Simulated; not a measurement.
Results of a calculation; reference values are marked as such.
At43+, 42 electrons, occupied as [Kr] 4d6. Level of theory: non-relativistic Kohn-Sham, LB94 model potential, spin-polarised, spherical densities, point nucleus; open shells are filled with parallel spins first (spin-orbit coupling, left out, can overturn this in heavy ions); relativity is left out, which matters for an element this heavy (a radial shooting solver on a logarithmic mesh with Libxc functionals).

Unscreened Slater integrals over Kohn-Sham orbitals (eV). They are taken over the spin-up orbitals.

integral    value
F0(4d,4d)  68.975
F2(4d,4d)  35.248
F4(4d,4d)  24.034
F0(4d,4p)  67.621
F2(4d,4p)  34.658
G1(4d,4p)  42.037
G3(4d,4p)  27.223
F0(4d,4s)  67.198
G2(4d,4s)  32.053
F0(4p,4p)  66.583
F2(4p,4p)  34.852
F0(4p,4s)  66.191
G1(4p,4s)  44.614
F0(4s,4s)  65.851

Derived for the open shells (J is the average intra-shell exchange parameter used in DFT+U). 4d: Racah B = F2/49 - 5 F4/441 = 0.4469 eV, C = 35 F4/441 = 1.907 eV, C/B = 4.27, F4/F2 = 0.682, J = (F2 + F4)/14 = 4.234 eV.

Run time: the calculation behind this needed 0.23 s of wall time on one thread (processor not recorded).
